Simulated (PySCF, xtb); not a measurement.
C2H8O2Si, SMILES O(C)[SiH2]OC.

Coordinates come from a ωB97X-D3(BJ)/def2-SVP optimisation. The values are those of a single conformer.

These are IEF-PCM-ωB97X/def2-SVP in PySCF 2.14.0 values and carry that method's errors.

The values are the electrostatic part of the solvation free energy, E(continuum) − E(gas) at the gas-phase geometry, in a cavity of scaled van der Waals radii (PySCF's table); cavitation and dispersion terms are not included. In vacuum the orbital gap is 13.84 eV. The dipole moment in vacuum is 1.79 D.

```csv
solvent,ε,ΔG(elec) (kcal/mol),dipole (D),gap (eV)
water,78.36,-3.4,2.24,13.92
cyclohexanone,15.62,-3.1,2.20,13.91
dichloromethane,8.93,-2.8,2.16,13.90
```

For comparison, GFN2-xTB/ALPB(water) (xtb, at the GFN2-xTB geometry, all terms of that model) gives -1.0 kcal/mol.
